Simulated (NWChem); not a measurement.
```
       SMILES  formula  geometry optimised at
-  ----------  -------  ---------------------
A   FS(F)(F)F      SF4          PBE0/def2-SVP
B   CC1(C)CC1    C5H10          PBE0/def2-SVP
C  Br[SiH2]Br  SiH2Br2          PBE0/def2-SVP
D    CC(Br)Br  C2H4Br2          PBE0/def2-SVP
```

### Question
Rank by dipole moment, lowest first, as NWChem gives it at B3LYP/def2-TZVP.

### Answer
B (0.12 D), A (0.83 D), C (1.09 D), D (1.96 D)
